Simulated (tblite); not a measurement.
C3H7OSi (doublet state).
Z-matrix (Å and degrees, GFN2-xTB geometry), rows numbered from 1:
```
C 
C   1  1.3804
C   2  1.3765  1  122.98
O   2  1.3551  1  115.97  3   179.99
Si  4  1.6224  2  134.52  1   179.96
H   1  1.0734  2  120.37  3  -179.98
H   1  1.0723  2  120.77  3     0.03
H   3  1.0725  2  120.25  1    -0.02
H   3  1.0730  2  121.22  1   179.99
H   5  1.4536  4   99.14  2  -179.91
H   5  1.4653  4  111.12  2   -60.53
H   5  1.4654  4  111.11  2    60.73
```

Level: GFN2-xTB in tblite, geometry and Hessian alike; calculated harmonic values, unscaled, isolated species. Against measured fundamentals such values can be off by several per cent, at times by over 20. Modes of hydrogen on silicon can be 10 to 20 % off. One conformer, not necessarily the lowest. Open shells enter through the occupations alone, without spin polarisation, and single modes of such species can be off by tens of per cent.

Harmonic wavenumbers (cm⁻¹): 63.1, 139.8, 165.2, 372.8, 464.1, 481.9, 519.1, 575.7, 608.8, 623.6, 711.6, 732.6, 734.1, 761.5, 809.2, 828.6, 934.2, 1008.5, 1074.8, 1329.6, 1345.9, 1442.5, 1465.7, 2223.8, 2251.5, 2347.2, 3136.4, 3139.9, 3180.2, 3187.1.

A = 9365, B = 2520, C = 2031 MHz; mass 87.027 u (most abundant isotopes); point group Cs, symmetry number 1; spin multiplicity 2.

Zero-point energy?

½Σν̃ = 18330 cm⁻¹ = 219.27 kJ/mol.

Give the ideal-gas entropy at 298.15 K and 1 bar in the rigid-rotor, harmonic-oscillator model (classical rotation).

Translation 164.56, rotation 110.07, vibration 66.72, spin (R ln 2) 5.76: S = 347.1 J/(mol K).

And Cp and H(298.15 K) − H(0)?

Cp = 117.26 J/(mol K), of which vibrations give 84.01 (their classical limit is 30 R = 249.4); H(298.15 K) − H(0) = 21.17 kJ/mol without the zero-point energy, 11.25 from vibrations.

How do the functions run with temperature in this model?

```csv
T (K),S (J/(mol K)),Cp (J/(mol K)),H − H(0) (kJ/mol),G − H(0) (kJ/mol),ln q(vib)
150,285.2,68.2,7.40,-35.38,1.39
250,327.8,101.9,15.89,-66.07,2.77
400,385.6,144.5,34.56,-119.66,5.08
600,451.7,181.1,67.41,-203.58,8.29
900,531.9,214.3,127.15,-351.60,12.84
```

q(vib) and H(0) count from the zero-point level.

What must be added to the electronic energy to get the Gibbs energy at 298.15 K and 1 bar?

ZPE + [H(298.15 K) − H(0)] − T·S = 219.27 + 21.17 − 103.49 = 136.95 kJ/mol.

Which modes carry the vibrational entropy at 298.15 K?

63.1 cm⁻¹: 18.23; 139.8 cm⁻¹: 11.74; 165.2 cm⁻¹: 10.42; 372.8 cm⁻¹: 4.47; 464.1 cm⁻¹: 3.16; 481.9 cm⁻¹: 2.95 J/(mol K); the other 24 give 15.76 together.

Blend soft modes into free rotors: weight 1/[1 + (100 cm⁻¹/ν̃)⁴] for the oscillator and the rest for a rotor with moment μB/(μ + B), μ = h/(8π²ν), B = 10⁻⁴⁴ kg m². What vibrational entropy results?

62.67 J/(mol K) in place of 66.72, which changes −T·S at 298.15 K by +1.21 kJ/mol.

Hindered rotation and anharmonicity are outside this model. Other conformers, if any are populated, would add a mixing term that is left out.

Time and hardware: the GFN2-xTB harmonic vibrations run behind this (12 atoms in its input) took 0.24 s of wall time on one thread of Arm Neoverse V1. The host was shared with other jobs, which can slow a run.
